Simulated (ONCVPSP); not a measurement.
## Pseudopotential generation for Cm (Z = 96): ONCV, LDA (Perdew-Wang 92), scalar-relativistic.

Cm (Z = 96), optimised norm-conserving Vanderbilt (ONCV), made with ONCVPSP 4.0.1 (LDA (Perdew-Wang 92), scalar-relativistic). Core [Xe] 4f14 5d10 5f7, reference 6s2 6p6 6d1 7s2. Waves: 6s+7s: rc 2.55 bohr, ncon 3, nbas 8, qcut 6.1 1/bohr, 2 projectors; 6p: rc 2.35 bohr, ncon 3, nbas 7, qcut 7.4 1/bohr, 2 projectors, debl 0.8 Ha; 6d: rc 4.00 bohr, ncon 5, nbas 10, qcut 4.4 1/bohr, 1 projector. Local part: polynomial inside 2.15 bohr (lpopt 5, dvloc0 0 Ha). Core correction: none.

In the p channel the program set the typed energies aside and used -0.959, 0.250 Ha.

What the tests gave:

```
Cutoffs needed      : 15 Ha and 19 Ha (the cutoffs (Ha) at which the residual kinetic energy of the hardest occupied pseudo-wave falls to 1 and 0.1 mHa per electron)
Ghost test          : no bound ghost flagged; GHOST(+) flagged for p at 55.5 eV, s at 175.9 eV
Configuration tests : 1 of 4 tests not solved or not reliable
```

Generation and tests took about 4 s on one core of a shared server CPU.
